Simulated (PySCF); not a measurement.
**Size series: nanocrystal C surface**

All values: TDDFT PBE0/6-31G*, gas phase, PySCF SCF with an in-house response code, fitting set def2-universal-JFIT up to Ne and JKFIT beyond, grid level 1 (kernel 0), vertical, one conformer each, geometries GFN2-xTB; core orbitals frozen in the response, virtual orbitals above 1.5 Eh left out. The lowest 6 singlets were sought, and the brightest is taken among them. The runs took 2 to 20 CPU minutes each on shared server CPUs.

Some members have dark charge-transfer states, which this functional places too low. Without diffuse functions Rydberg states are missing, so unbound LUMOs, wide gaps and states within about 2 eV of the ionisation energy come out too high, and electron affinities are rough. Tubes, flakes and crystal cuts are finite pieces capped as the formulas show; sizes are those of the cut before relaxation. The basis has no diffuse functions, so the polarisability comes out too low.

```json
{"diameter / angstrom": "5.2", "formula": "C15H20S", "HOMO-LUMO gap / eV": "7.27", "S1 / eV": "5.52", "brightest singlet sought / eV": "7.61", "polarisability / bohr³": "147", "f(S1)": "0.000"}
{"diameter / angstrom": "5.6", "formula": "C17H22S", "HOMO-LUMO gap / eV": "7.29", "S1 / eV": "5.55", "brightest singlet sought / eV": "7.67", "polarisability / bohr³": "165", "f(S1)": "0.000"}
{"diameter / angstrom": "7", "formula": "C24H26S2", "HOMO-LUMO gap / eV": "7.22", "S1 / eV": "5.52", "brightest singlet sought / eV": "6.79", "polarisability / bohr³": "232", "f(S1)": "0.000"}
{"diameter / angstrom": "7.2", "formula": "C25H30S2", "HOMO-LUMO gap / eV": "6.60", "S1 / eV": "5.00", "brightest singlet sought / eV": "5.95", "polarisability / bohr³": "245", "f(S1)": "0.000"}
{"diameter / angstrom": "7.5", "formula": "C29H32S", "HOMO-LUMO gap / eV": "7.26", "S1 / eV": "5.53", "brightest singlet sought / eV": "7.23", "polarisability / bohr³": "261", "f(S1)": "0.000"}
{"diameter / angstrom": "8", "formula": "C18H20S6", "HOMO-LUMO gap / eV": "3.94", "S1 / eV": "3.13", "brightest singlet sought / eV": "4.43", "polarisability / bohr³": "253", "f(S1)": "0.000"}
{"diameter / angstrom": "9.2", "formula": "C27H30S3", "HOMO-LUMO gap / eV": "6.50", "S1 / eV": "4.99", "brightest singlet sought / eV": "5.88", "polarisability / bohr³": "284", "f(S1)": "0.000"}
{"diameter / angstrom": "10.3", "formula": "C20H30S2", "HOMO-LUMO gap / eV": "6.95", "S1 / eV": "5.40", "brightest singlet sought / eV": "6.63", "polarisability / bohr³": "220", "f(S1)": "0.003"}
{"diameter / angstrom": "13", "formula": "C26H38S2", "HOMO-LUMO gap / eV": "6.91", "S1 / eV": "5.38", "brightest singlet sought / eV": "6.60", "polarisability / bohr³": "275", "f(S1)": "0.003"}
```

Hardware used for the timed run behind this: 2 threads of Arm Neoverse N1. The host was shared with other jobs.
